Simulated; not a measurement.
Computed with an electronic-structure code on PBE0-D4/def2-TZVP structures; ΔE is electronic, products minus reactants. CCSD(T)/CBS is the MP2 limit (def2-TZVPP, def2-QZVPP) plus CCSD(T) − MP2 in def2-TZVPP, frozen cores. Functionals use def2-TZVPP. B3LYP here is the variant with VWN-RPA as its local correlation; programs differ in this. Each species was taken in one conformer, which may not be the lowest. Close contacts that the SMILES don't draw, and that count in the energies: H···B 1.34 Å in `BB[SiH2]O`.

Consider the redistribution: `CNB[SiH2]O` + `BC[SiH2]Cl` → `BB[SiH2]O` + `CNC[SiH2]Cl`.

`CNB[SiH2]O`:

```xyz
13

C     0.736    1.561   -1.645
N     0.652    0.682   -0.500
B    -0.470    0.016   -0.038
Si   -0.368   -1.143    1.609
O    -0.980   -2.668    1.366
H    -0.243    1.623   -2.118
H     1.045    2.569   -1.352
H     1.455    1.187   -2.381
H     1.531    0.568   -0.017
H    -1.491    0.170   -0.656
H     1.041   -1.366    2.048
H    -1.074   -0.479    2.751
H    -1.834   -2.719    0.934
```

`BC[SiH2]Cl`:

Cartesian coordinates in Å:
```
B -1.011 0.185 1.242
C 0.357 0.389 0.569
Si 0.345 -0.386 -1.140
Cl 2.189 -0.097 -2.009
H -1.233 -0.799 1.885
H -1.893 0.979 1.085
H 1.185 -0.114 1.080
H 0.609 1.438 0.379
H -0.662 0.251 -2.019
H 0.113 -1.847 -1.072
```

`BB[SiH2]O`:

```xyz
10

B    -1.214    0.654   -0.267
B    -0.761   -0.568   -0.933
Si    0.876    0.085    0.326
O     0.823   -0.957    1.600
H    -1.522    1.690    0.199
H    -0.867    0.617   -1.561
H    -0.441   -1.516   -1.555
H     1.130    1.480    0.774
H     2.022   -0.314   -0.524
H    -0.047   -1.171    1.941
```

`CNC[SiH2]Cl`:

```xyz
13

C    -0.559   -1.584    0.210
N     0.545   -0.961   -0.488
C     0.321    0.431   -0.824
Si    0.370    1.608    0.641
Cl   -1.433    1.678    1.647
H    -1.531   -1.467   -0.297
H    -0.662   -1.155    1.210
H    -0.357   -2.650    0.330
H     0.747   -1.482   -1.331
H     1.141    0.773   -1.467
H    -0.613    0.616   -1.389
H     0.618    2.983    0.141
H     1.412    1.210    1.617
```

```json
{"level": "B3LYP-D4", "ΔE (kJ/mol)": "243.9"}
{"level": "MP2/def2-QZVPP", "ΔE (kJ/mol)": "228.6"}
```

What does CCSD(T)/CBS give? (An estimate is asked.)

Computed: +231.0 kJ/mol. The listed levels differ from it by 12.9, -2.4 kJ/mol.

Largest T1 diagnostic among the species: 0.013.

From PBE to PBE0 (25 % exact exchange), in def2-TZVPP and without D4, ΔE moves by +11.8 kJ/mol. In def2-TZVPP, CCSD(T) changes the Hartree–Fock value by −71.4 kJ/mol (the triples alone add −10.8 kJ/mol) and MP2 changes it by −76.2 kJ/mol.

CCSD(T)/CBS has its own doubt, a few kJ/mol and more with outer-core shells, so smaller differences from it don't rank the levels.

Wall-clock times of runs on species here (10 to 13 atoms): PBE0-D4/def2-TZVPP single point (4 runs), 2.8 to 4.9 s each; B3LYP-D4/def2-TZVPP single point (4 runs), 4.5 to 8 s each; MP2/def2-QZVPP single point (4 runs), 19 to 45 s each; PBE0-D4/def2-TZVP relaxation (4 runs), 35 to 72 s each; PBE0-D4/def2-TZVP vibrational analysis (3 runs), 1.9 to 4.8 min each; CCSD(T)/def2-TZVPP single point (4 runs), 65 s to 6 min each. They ran on 2 to 4 threads of various Arm Neoverse processors. The hosts were shared with other jobs. The program was a development build.
